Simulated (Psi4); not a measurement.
HCl3Si (SMILES Cl[SiH](Cl)Cl), singlet, at a GFN2-xTB geometry; HF/pcseg-1 (Psi4).

A correct input:

Input for Psi4:
```
memory 2 GB

molecule mol {
0 1
  Si    0.028634   -0.016278    0.491067
  Cl   -1.241581   -1.436795   -0.148817
  Cl   -0.640098    1.792321   -0.076853
  Cl    1.851449   -0.338342   -0.292763
  H     0.113031   -0.064254    1.938435
}

set basis pcseg-1
set reference rhf

energy('scf')
print_variables()
```

It converges to -1668.04207 Eh.

Edit:
```diff
+symmetry d2h
 }
```

### Question
What happens when this is run?

### Answer
A point group was forced that the molecule lacks. The program stops before any SCF cycle: `Fatal Error: User specified point group (D2h) is not a subgroup of the highest`.

Edit:
```diff
-energy('scf')
+single_point('scf')
 print_variables()
```

### Question
What happens when this is run?

### Answer
The driver's name is misspelt. The program stops before any SCF cycle: `NameError: name 'single_point' is not defined`.

Edit:
```diff
 0 1
-  Si    0.028634   -0.016278    0.491067
-  Cl   -1.241581   -1.436795   -0.148817
-  Cl   -0.640098    1.792321   -0.076853
-  Cl    1.851449   -0.338342   -0.292763
-  H     0.113031   -0.064254    1.938435
+Si    0.02863441   -0.01627765    0.49106656
+Cl   -1.24158057   -1.43679456   -0.14881741
+Cl   -0.64009829    1.79232122   -0.07685298
+Cl    1,85144867   -0.33834186   -0.29276296
+H     0.11303141   -0.06425436    1.93843503
 }
```

### Question
What does the program do after this edit?

### Answer
A coordinate of atom 4 has a decimal comma. The program stops before any SCF cycle: `qcelemental.exceptions.MoleculeFormatError: Unprocessable Molecule remnants under [psi4, xyz, xyz+, psi4+]:`.

Edit:
```diff
 0 1
-  Si    0.028634   -0.016278    0.491067
-  Cl   -1.241581   -1.436795   -0.148817
-  Cl   -0.640098    1.792321   -0.076853
-  Cl    1.851449   -0.338342   -0.292763
-  H     0.113031   -0.064254    1.938435
+Si    0.02863441   -0.01627765    0.49106656
+Cl   -1.24158057   -1.43679456   -0.14881741
+Cl   -0.64009829    1.79232122   -0.07685298
+Cl    1.85144867   -0.33834186   -0.29276296
+H     0.04129396   -0.02347416    0.70817183
 }
```

### Question
What happens when this is run?

### Answer
Atom 5 was placed far too close to atom 1. The run ends without an error, but with the wrong result: -1656.17434 Eh against -1668.04207 Eh for the correct input (11.87 Eh). Signs: nuclear repulsion 374.55 Eh in place of 342.21 Eh.
